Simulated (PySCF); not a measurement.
**A survey of 17O NMR shifts**

- GFN2-xTB structure
- NMR shieldings at PBE0/pcSseg-1/GIAO
- run in PySCF
- non-relativistic, a single conformation, gas phase, fast rotation and ring inversion assumed for equivalent nuclei

Shieldings were converted by a linear fit to measured shifts: 17O: δ = 266.70 − 0.911σ (rms 10.7 ppm, 155 shifts, 12.2 ppm with the 3 outliers that the fit left out vs liquid water, solution or neat liquid). A few per cent of atoms miss by over 2 rms, more outside the fitted compound classes.

(1) Give the 17O shifts of `CC(C)O[SiH2]/C(F)=C/C=O`, `CO[C@@H]1OCO[C@H]1F`, `C=CC(=O)[Si@@H](F)OC(C)C`, `CC/C(=C/[SiH2]CF)C(=O)O`, `CC[Si@@H]1O[C@H](OC)C=C1F`.

(2) Order these by 17O shift, lowest first.
A. C=CC[SiH2][SiH2]O[SiH3]
B. CC(=O)[Si](C)([SiH3])[SiH3]
C. F[C@]12CCO[C@](F)(C1)C2

Results:

(1) 
| compound | environment | δ (ppm) |
| --- | --- | --- |
| [CH3:1][CH:2]([CH3:3])[O:4][SiH2:5]/[C:6]([F:7])=[CH:8]/[CH:9]=[O:10] | O10: aldehyde oxygen | 604.9 |
| [CH3:1][CH:2]([CH3:3])[O:4][SiH2:5]/[C:6]([F:7])=[CH:8]/[CH:9]=[O:10] | O4: oxygen bonded to C, Si | 2.9 |
| [CH3:1][O:2][C@@H:3]1[O:4][CH2:5][O:6][C@H:7]1[F:8] | O6: ether oxygen | 65.3 |
| [CH3:1][O:2][C@@H:3]1[O:4][CH2:5][O:6][C@H:7]1[F:8] | O4: ether oxygen | 48.5 |
| [CH3:1][O:2][C@@H:3]1[O:4][CH2:5][O:6][C@H:7]1[F:8] | O2: ether oxygen | 20.5 |
| [CH2:1]=[CH:2][C:3](=[O:4])[Si@@H:5]([F:6])[O:7][CH:8]([CH3:9])[CH3:10] | O4: carbonyl oxygen | 691.3 |
| [CH2:1]=[CH:2][C:3](=[O:4])[Si@@H:5]([F:6])[O:7][CH:8]([CH3:9])[CH3:10] | O7: oxygen bonded to C, Si | 50.7 |
| [CH3:1][CH2:2]/[C:3](=[CH:4]/[SiH2:5][CH2:6][F:7])[C:8](=[O:9])[OH:10] | O9: carbonyl oxygen | 324.1 |
| [CH3:1][CH2:2]/[C:3](=[CH:4]/[SiH2:5][CH2:6][F:7])[C:8](=[O:9])[OH:10] | O10: acid hydroxyl oxygen | 140.0 |
| [CH3:1][CH2:2][Si@@H:3]1[O:4][C@H:5]([O:6][CH3:7])[CH:8]=[C:9]1[F:10] | O6: ether oxygen | 38.6 |
| [CH3:1][CH2:2][Si@@H:3]1[O:4][C@H:5]([O:6][CH3:7])[CH:8]=[C:9]1[F:10] | O4: oxygen bonded to C, Si, in a 5-membered ring | 27.8 |

(2) A (-55.8 ppm, oxygen bonded to 2 Si), C (24.4 ppm, ether oxygen), B (731.6 ppm, carbonyl oxygen).

In solution the two oxygens of a carboxylic acid give one averaged line by proton exchange, and hydrogen bonding shields acid and N–H amide carbonyl oxygens by tens of ppm; neither is in these numbers.

Time and hardware: 8 timed runs behind this (PBE0/pcSseg-1 NMR shielding; inputs of 15 to 21 atoms) took 31 s to 2.5 min of wall time each (median 85 s), on one thread of various Arm Neoverse and Intel Xeon processors. The hosts were shared with other jobs.
